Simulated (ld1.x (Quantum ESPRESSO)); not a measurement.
**PBE ultrasoft dataset for thulium, scalar-relativistic all-electron reference.**

ld1.x (Quantum ESPRESSO) 7.5 input, shortened:

```
&input
   title='Tm', zed=69., rel=1, dft='PBE', iswitch=3,
   config='[Xe] 4f13 5d0 6s1.5 6p0.5'
 /
 &inputp
   pseudotype=3, tm=.true., lloc=-1, rcloc=2.35,
   nlcc=.true., rcore=1.25,
   which_augfun='PSQ', rmatch_augfun_nc=.true.
 /
8
5S  1  0   2.00   0.00  1.75  2.05  0.0
6S  2  0   1.50   0.00  1.75  2.05  0.0
5P  2  1   6.00   0.00  2.65  2.85  0.0
6P  3  1   0.50   0.00  2.65  2.85  0.0
5D  3  2   0.00   0.00  2.30  3.05  0.0
5D  3  2   0.00   0.70  2.30  3.05  0.0
4F  4  3  13.00   0.00  1.00  1.35  0.0
4F  4  3   0.00   0.05  1.00  1.35  0.0
 &test
   configts(1)='4f13 5s2 5p6 5d0 6s1.5 6p0.5'
 /
```

All-electron outer shells of the reference configuration (PBE, scalar-relativistic, ld1.x):

```json
{"shell": "4p", "level (eV)": "-327.09", "outermost node (bohr)": "0.26", "outermost maximum (bohr)": "0.49"}
{"shell": "4d", "level (eV)": "-172.40", "outermost node (bohr)": "0.24", "outermost maximum (bohr)": "0.50"}
{"shell": "5s", "level (eV)": "-54.20", "outermost node (bohr)": "0.59", "outermost maximum (bohr)": "1.10"}
{"shell": "5p", "level (eV)": "-27.72", "outermost node (bohr)": "0.63", "outermost maximum (bohr)": "1.26"}
{"shell": "6s", "level (eV)": "-4.34", "outermost node (bohr)": "1.49", "outermost maximum (bohr)": "3.29"}
{"shell": "4f", "level (eV)": "-3.89", "outermost node (bohr)": "–", "outermost maximum (bohr)": "0.50"}
{"shell": "6p", "level (eV)": "-1.48", "outermost node (bohr)": "1.83", "outermost maximum (bohr)": "4.61"}
{"shell": "5d", "level (eV)": "-1.34", "outermost node (bohr)": "0.72", "outermost maximum (bohr)": "2.07"}
```

Calculated quality:

- Configuration tests: test run stopped at test 1 of 7 (negative rho)
- Lowest eigenvalue of the overlap operator: -1.01 (p channel); it is negative, so in a basis up to 400 Ry S is not positive definite and the file is unfit for use
- Density cutoff estimated by the generator: 557 Ry

The ghost test of this file was not conclusive. Its overlap operator is not positive definite in a basis up to 400 Ry (lowest eigenvalue s -0.58, p -1.01), so the file is unfit for use: the generalised eigenproblem breaks down once the basis is large enough, and its test numbers describe a broken file.

Generation and tests took about 2.3 s on one core of a shared server CPU.
